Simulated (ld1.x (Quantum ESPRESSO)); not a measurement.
tin: RRKJ pseudisation with PBE, non-relativistic reference atom.

ld1.x (Quantum ESPRESSO) 7.5 input, shortened:

```
&input
   title='Sn', zed=50., rel=0, dft='PBE', iswitch=3,
   config='[Kr] 4d10 5s1 5p0 5d-2'
 /
 &inputp
   pseudotype=2, tm=.false., rho0=0.01, lloc=2,
   nlcc=.false.
 /
3
5S  1  0   1.00   0.00  1.90  1.90  0.0
5P  2  1   0.00   0.00  2.35  2.35  0.0
5D  3  2  -2.00  -0.15  1.85  1.85  0.0
 &test
   configts(1)='5s1 5p0'
 /
```

All-electron outer shells of the reference configuration (PBE, non-relativistic, ld1.x):

```
shell  level (eV)  outermost node (bohr)  outermost maximum (bohr)
   5s      -34.57                   1.01                      1.97
   5p      -26.54                   1.09                      2.23
```

(1) Does this generation succeed?

Results:

(1) No. ld1.x (Quantum ESPRESSO) 7.5 stopped with "compute_phi: phi has nodes before r_c": the RRKJ expansion in Bessel functions gave a pseudo-wave with a node inside its radius. Before that it printed "This function has    1 nodes for 0 < r <    2.370".

Timing: the run behind this lasted 0.49 s of wall time on one thread (processor not recorded).
